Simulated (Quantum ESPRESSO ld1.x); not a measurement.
Question: Md20+, configuration [Hg] 5f1. Calculated with ld1.x of Quantum ESPRESSO 7.5: Dirac Kohn-Sham, PBEsol, spin-unpolarised, spherical densities, point nucleus; open shells fill j = l - 1/2 first. Some entries of the table are withheld. Estimate them.

| orbital | occ. | eigenvalue (hartree) | <1/r> (bohr^-1) | r(max) (bohr) |
|---|---|---|---|---|
| 1s1/2 | 2 | -5389.55 | 148.1 | 0.006742 |
| 2s1/2 | 2 | -1057.78 | (1) | 0.04173 |
| 2p1/2 | 2 | -1022.81 | 38.05 | 0.02890 |
| 2p3/2 | 4 | -796.200 | 25.41 | 0.03910 |
| 3s1/2 | 2 | -287.226 | (2) | 0.1186 |
| 3p1/2 | 2 | -271.478 | 13.57 | 0.1092 |
| 3p3/2 | 4 | -217.967 | 10.21 | 0.1292 |
| 3d3/2 | 4 | -194.262 | 10.11 | 0.09856 |
| 3d5/2 | 6 | -184.086 | 9.509 | 0.1037 |
| 4s1/2 | 2 | -89.1185 | 5.881 | 0.2627 |
| 4p1/2 | 2 | -81.8675 | 5.756 | 0.2580 |
| 4p3/2 | 4 | -67.1984 | 4.605 | 0.2955 |
| 4d3/2 | 4 | -56.0653 | 4.436 | (3) |
| 4d5/2 | 6 | -53.4753 | 4.224 | (4) |
| 4f5/2 | 6 | -38.8401 | 3.995 | 0.2427 |
| 4f7/2 | 8 | -38.1111 | 3.916 | 0.2470 |
| 5s1/2 | 2 | -32.8380 | 2.723 | 0.5296 |
| 5p1/2 | 2 | -29.7865 | 2.615 | 0.5391 |
| 5p3/2 | 4 | -25.7008 | 2.194 | 0.6092 |
| 5d3/2 | 4 | -21.1897 | 2.021 | (5) |
| 5d5/2 | 6 | -20.5295 | 1.946 | (6) |
| 6s1/2 | 2 | -15.8993 | 1.412 | 0.9973 |
| 5f5/2 | 1 | -15.1451 | (7) | 0.7094 |
| 5f7/2 | 0 | -14.9942 | (8) | 0.7187 |

Answer: 
(1) 2s1/2 <1/r> (bohr^-1): 38.26
(2) 3s1/2 <1/r> (bohr^-1): 13.71
(3) 4d3/2 r(max) (bohr): 0.2819
(4) 4d5/2 r(max) (bohr): 0.2921
(5) 5d3/2 r(max) (bohr): 0.6355
(6) 5d5/2 r(max) (bohr): 0.6554
(7) 5f5/2 <1/r> (bohr^-1): 1.677
(8) 5f7/2 <1/r> (bohr^-1): 1.653

The calculation behind this took 2.4 s on one thread (processor not recorded).
